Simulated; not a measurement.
Question: Species: Rf+. Configuration: [Hg] 5f14 6p5 6d1 7s2 7d1 (not the ground configuration). Calculated with a radial shooting solver on a logarithmic mesh with Libxc functionals: scalar-relativistic Kohn-Sham, PBE, spin-polarised, spherical densities, finite nucleus; open shells are filled with parallel spins first (spin-orbit coupling, left out, can overturn this in heavy ions); Fermi nuclear charge, rms radius 5.95 fm (estimated from 0.836 A^(1/3) + 0.57 fm). Some entries of the table are withheld. Estimate them.

| orbital | occ. | eigenvalue (eV) | <r> (bohr) | <1/r> (bohr^-1) |
|---|---|---|---|---|
| 1s up | 1 | -157663.1 | 0.01124 | 156.3 |
| 1s down | 1 | -157663.0 | 0.01124 | 156.3 |
| 2s up | 1 | -30996.66 | 0.04712 | 36.93 |
| 2s down | 1 | -30996.60 | 0.04712 | 36.93 |
| 2p up | 3 | -24429.58 | 0.04576 | 28.35 |
| 2p down | 3 | -24429.52 | 0.04576 | 28.35 |
| 3s up | 1 | -8135.419 | 0.1222 | 13.40 |
| 3s down | 1 | -8135.387 | 0.1222 | 13.40 |
| 3p up | 3 | -6360.636 | 0.1295 | 11.05 |
| 3p down | 3 | -6360.602 | 0.1295 | 11.05 |
| 3d up | 5 | -5106.679 | 0.1187 | 10.07 |
| 3d down | 5 | -5106.636 | 0.1187 | 10.07 |
| 4s up | 1 | -2229.501 | 0.2615 | 5.874 |
| 4s down | 1 | -2229.435 | 0.2615 | 5.874 |
| 4p up | 3 | -1653.004 | 0.2876 | 4.963 |
| 4p down | 3 | -1652.937 | 0.2875 | 4.963 |
| 4d up | 5 | -1175.014 | 0.2969 | 4.467 |
| 4d down | 5 | -1174.940 | 0.2969 | 4.467 |
| 4f up | 7 | -704.3204 | 0.2850 | 4.123 |
| 4f down | 7 | -704.2520 | 0.2850 | 4.123 |
| 5s up | 1 | -540.9793 | 0.5253 | 2.743 |
| 5s down | 1 | -540.8342 | 0.5254 | 2.743 |
| 5p up | 3 | -353.8591 | 0.5999 | 2.302 |
| 5p down | 3 | -353.7383 | 0.5998 | 2.302 |
| 5d up | 5 | -186.9340 | 0.6883 | 1.942 |
| 5d down | 5 | -186.7751 | 0.6878 | 1.943 |
| 6s up | 1 | -94.6019 | 1.136 | 1.176 |
| 6s down | 1 | -93.6677 | 1.133 | 1.181 |
| 6p up | 3 | -50.1746 | 1.430 | 0.9052 |
| 6p down | 2 | -48.8687 | 1.427 | 0.9081 |
| 5f up | 7 | -34.8814 | 0.9319 | 1.414 |
| 5f down | 7 | -34.3785 | 0.9257 | 1.422 |
| 7s up | 1 | -17.0503 | 2.791 | 0.4526 |
| 7s down | 1 | -16.2035 | 2.825 | 0.4457 |
| 6d up | 1 | -15.5877 | 2.164 | 0.5853 |
| 6d down | 0 | -14.3648 | 2.201 | 0.5767 |
| 7d up | 1 | (1) | 6.554 | 0.1889 |

Answer: 
(1) 7d up eigenvalue (eV): -4.0151

Timing: the calculation behind this took 0.54 s of wall time on one thread of Arm Neoverse N1. The host was shared with other jobs.
